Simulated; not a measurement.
The gradient vanishes at this geometry of F5Si2 (point group C2v).

```xyz
7

F     -2.1456     1.2693     0.0000
Si    -1.2111     0.0000     0.0000
F     -2.1456    -1.2693     0.0000
Si     1.0106     0.0000     0.0000
F      0.9444    -1.6233     0.0000
F      0.9444     1.6233     0.0000
F      2.6030     0.0000     0.0000
```
Charge 0, spin multiplicity 2.

### Question
Minimum or saddle, according to PBE0/def2-TZVP, unrestricted?

### Answer
Saddle of order 2, 312i, 123i cm⁻¹. Vibrational wavenumbers (cm⁻¹): 312i, 123i, 92, 101, 236, 242, 260, 365, 438, 463, 653, 883 (the lowest ones). The lowest imaginary mode moves mainly Si2, Si4, F1, F3, F5, F6, out of the plane. Stepping along it and relaxing lowers the energy by 52.3 kcal/mol: the bonds are kept (that point against this one: Si–Si 2.37 against 2.22 Å; sorted bond angles differing by up to 67°, as the planar Si centres become pyramidal and tetrahedral), and the point group is then Cs (minimum). At the final point <S²> = 0.75.
